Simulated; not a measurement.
`NC#CC[SiH3]` and `OC#CC[SiH3]` differ in one atom or group.

PBE0-D4/def2-TZVP geometries, multiplicity 1. Each molecule was computed in one conformer, which needn't be the lowest.

```csv
property,`NC#CC[SiH3]`
size of the dipole moment (PBE/def2-TZVPP) / D,1.67
HOMO–LUMO gap (PBE0/def2-TZVPP) / eV,6.84
HOMO energy (ωB97M-V/def2-TZVPP) / eV,-8.40
LUMO energy (PBE0/def2-TZVPP) / eV,0.66
"ideal-gas entropy at 298 K and 1 bar (rigid rotor, harmonic PBE0-D4/def2-TZVP) / J/(mol·K)",351
HOMO energy (B3LYP/def2-TZVPP) / eV,-5.96
```

(1) Give the same properties after the change, and the shifts. (An estimate is asked.)

Answers

(1) Computed: 
| property | `OC#CC[SiH3]` | shift |
| --- | --- | --- |
| size of the dipole moment (PBE/def2-TZVPP) / D | 2.00 | 0.33 |
| HOMO–LUMO gap (PBE0/def2-TZVPP) / eV | 7.34 | 0.50 |
| HOMO energy (ωB97M-V/def2-TZVPP) / eV | -9.12 | -0.72 |
| LUMO energy (PBE0/def2-TZVPP) / eV | 0.47 | -0.19 |
| ideal-gas entropy at 298 K and 1 bar (rigid rotor, harmonic PBE0-D4/def2-TZVP) / J/(mol·K) | 348 | -3 |
| HOMO energy (B3LYP/def2-TZVPP) / eV | -6.64 | -0.68 |

With PBE0 the HOMO falls by 0.69 eV and the LUMO falls by 0.19 eV, so the gap widens by about 0.50 eV. PBE moves the HOMO by -0.63 eV and ωB97M-V by -0.72 eV. The zero-point energy changes by -32.9 kJ/mol with -3 modes. Dipoles are sizes alone; their direction can turn.

Positive LUMOs are unbound, so they and the gaps depend on the basis.

B3LYP here is the variant with VWN-RPA as its local correlation; programs differ in this.

Wall-clock times of runs on species here (11 to 12 atoms): PBE0-D4/def2-TZVPP single point (2 runs), 2.2 to 2.5 s each; B97M-V/def2-TZVPP single point (2 runs), 4.5 to 6.5 s each; wB97M-V/def2-TZVPP single point (2 runs), 6.5 to 8 s each; PBE0-D4/def2-TZVP relaxation (2 runs), 17 to 25 s each; PBE0-D4/def2-TZVP vibrational analysis (2 runs), 1.9 to 2.2 min each. They ran on 4 threads of AMD EPYC 7B13 (where recorded). Some hosts were shared with other jobs. The program was a development build.
